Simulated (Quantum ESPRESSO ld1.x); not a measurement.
All-electron atom: Cf27+ in [Xe] 4f14 5d3. Calculated with ld1.x of Quantum ESPRESSO 7.5: scalar-relativistic Kohn-Sham, revPBE, spin-unpolarised, spherical densities, point nucleus.

Normalised radial functions P(r) = r R(r), r in bohr:

r	4p	4d	5s
0.001027	0.0150	0.0001	0.2022
0.001348	0.0230	0.0002	0.2342
0.001784	0.0356	0.0004	0.2685
0.00236	0.0549	0.0008	0.3013
0.003123	0.0842	0.0016	0.3280
0.004099	0.1267	0.0033	0.3415
0.005424	0.1904	0.0068	0.3331
0.007176	0.2809	0.0138	0.2897
0.00942	0.3992	0.0275	0.2020
0.01246	0.5513	0.0548	0.0573
0.01649	0.7187	0.1063	-0.1360
0.02165	0.8560	0.1953	-0.3372
0.02864	0.8942	0.3474	-0.4855
0.03789	0.7207	0.5763	-0.4692
0.05014	0.2502	0.8678	-0.2040
0.06581	-0.4449	1.1317	0.2502
0.08708	-1.1082	1.2061	0.6580
0.1152	-1.2033	0.8487	0.5986
0.1512	-0.4096	-0.0066	-0.0616
0.2001	0.9952	-1.1403	-0.8593
0.2647	2.0092	-1.9145	-0.8469
0.3475	1.9363	-1.8746	0.2029
0.4598	1.1119	-1.1957	1.3940
0.6084	0.3740	-0.4824	1.5808
0.805	0.0667	-0.1120	0.8863
1.057	0.0058	-0.0138	0.2627
1.398	0.0002	-0.0007	0.0342
1.85	0.0000	0.0000	0.0016
2.428	0.0000	0.0000	0.0000
3.212	0.0000	0.0000	0.0000

4p: eigenvalue -2028.4 eV, 2 radial nodes at r = 0.0557, 0.165 bohr, <r> = 0.312 bohr, 90 % of the charge inside 0.449 bohr. 4d: eigenvalue -1625.8 eV, 1 radial node at r = 0.151 bohr, <r> = 0.321 bohr, 90 % of the charge inside 0.473 bohr. 5s: eigenvalue -1062.9 eV, 4 radial nodes at r = 0.0136, 0.0571, 0.148, 0.333 bohr, <r> = 0.563 bohr, 90 % of the charge inside 0.786 bohr.

Timing: the calculation behind this took 0.84 s on one thread of Intel Xeon at 2.6 GHz. The host was shared, so the time is rough.
